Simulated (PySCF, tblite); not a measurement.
Isomers of C7H11N. Computed values, GFN2-xTB/tblite, gas phase, harmonic and unscaled. Against measured fundamentals such values can be off by several per cent, at times by over 20. One conformer each.

Electronic energies: PBE0/pcSseg-1 single points on the GFN2-xTB geometries (PySCF, gas phase).

```json
{"SMILES": "C[C@H]1C[C@@H](CC#N)C1", "electronic energy, lowest = 0 (kJ/mol)": "0.0"}
{"SMILES": "C\\C=C/C=C\\C=N/C", "electronic energy, lowest = 0 (kJ/mol)": "79.1"}
{"SMILES": "C=CC(=C)C(=C)CN", "electronic energy, lowest = 0 (kJ/mol)": "107.7"}
{"SMILES": "C=C(C1CC1)[C@H]1CN1", "electronic energy, lowest = 0 (kJ/mol)": "153.0"}
```

Task: How do GFN2-xTB zero-point energies change the relative energies?

Result: 
```csv
SMILES,ZPE (kJ/mol),of it from modes above 1550 cm⁻¹,electronic (kJ/mol),"with ZPE, lowest = 0 (kJ/mol)",lowest mode (cm⁻¹),rings
C[C@H]1C[C@@H](CC#N)C1,430.4,211.7,0.0,0.0,41,1
C\C=C/C=C\C=N/C,417.9,228.2,79.1,66.7,28,0
C=CC(=C)C(=C)CN,418.3,244.6,107.7,95.6,25,0
C=C(C1CC1)[C@H]1CN1,428.2,214.4,153.0,150.8,55,2
```

The zero-point energies span 12.5 kJ/mol, from `C\C=C/C=C\C=N/C` to `C[C@H]1C[C@@H](CC#N)C1`. The order is unchanged.

Task: And how do the electronic energies of GFN2-xTB itself compare?

Result: `C[C@H]1C[C@@H](CC#N)C1` 0.0; `C\C=C/C=C\C=N/C` 93.7; `C=CC(=C)C(=C)CN` 165.8; `C=C(C1CC1)[C@H]1CN1` 108.4 kJ/mol, lowest = 0. Against the energies above, taken from the same isomer `C[C@H]1C[C@@H](CC#N)C1`, the largest difference is 58.1 kJ/mol.

Task: What do entropy and thermal enthalpy add at 298.15 K and 1 bar (rigid rotor, harmonic oscillator, one conformer each)?

Result: 
```csv
SMILES,point group,symmetry number,S (J/(mol K)),H − H(0) (kJ/mol),ZPE + H − H(0) − TS (kJ/mol)
C[C@H]1C[C@@H](CC#N)C1,C1,1,382.6,24.78,341.1
C\C=C/C=C\C=N/C,Cs,1,426.7,29.05,319.8
C=C(C1CC1)[C@H]1CN1,C1,1,369.5,23.62,341.6
```

Not tabulated: `C=CC(=C)C(=C)CN` (lowest mode only 25 cm⁻¹).

Wall time of the runs with 19 atoms in the input, where recorded: PBE0/pcSseg-1 NMR shielding in PySCF (4 runs), 27 s to 1.8 min each. They ran on one thread of Arm Neoverse V1 (where recorded). Each time covers all that its run computed. Some hosts were shared with other jobs, which can slow a run.
